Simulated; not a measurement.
Results of a calculation; reference values are marked as such.
The protactinium ion Pa+, configuration [Rn] 5f2 7s2 (the NIST ground configuration). Code: a radial shooting solver on a logarithmic mesh with Libxc functionals. Model: scalar-relativistic Kohn-Sham, BLYP, spin-polarised, spherical densities, finite nucleus; open shells are filled with parallel spins first (spin-orbit coupling, left out, can overturn this in heavy ions); Fermi nuclear charge, rms radius 5.6995 fm.

Normalised radial functions P(r) = r R(r), r in bohr:

```
   r/bohr * 6p down, o 7s up, + 7s down (the largest magnitude, 0.854, reaches the edge; | marks zero, & curves that meet)
 0.001036                             *&
 0.001427                             *&
 0.001965                             *&
 0.002684                             *&
 0.003697                             |&
 0.005091                             |&o
 0.006955                             |&
 0.009578                             |&*
  0.01319                             &  *
  0.01802                             &   *
  0.02482                           & |    *
   0.0339                           & |    *
  0.04669                           & |  *
   0.0643                            *&
  0.08784                        *    | &
    0.121                      *      |  &
   0.1666                            *&
   0.2276                         &   |       *
   0.3134                          &  |       *
   0.4316                         *   |   &
   0.5896               *             |     &
    0.812                      *    & |
    1.118                   o+        |             *
    1.528                       &     |                          *
    2.104                             |      +o              *
    2.897                             |           *     &
    3.958                             |   *             &
    5.451                             |*        &
    7.506                             *  &
    10.25                             &+
```

6p down: eigenvalue -28.854 eV, 4 radial nodes at r = 0.0604, 0.172, 0.397, 0.906 bohr, <r> = 1.86 bohr, 90 % of the charge inside 2.68 bohr. 7s up: eigenvalue -9.708 eV, 6 radial nodes at r = 0.0157, 0.0643, 0.165, 0.363, 0.774, 1.78 bohr, <r> = 3.74 bohr, 90 % of the charge inside 5.37 bohr. 7s down: eigenvalue -9.528 eV, 6 radial nodes at r = 0.0157, 0.0643, 0.165, 0.363, 0.774, 1.79 bohr, <r> = 3.79 bohr, 90 % of the charge inside 5.43 bohr.

Time and hardware: the calculation behind this took 0.48 s on one thread (processor not recorded).
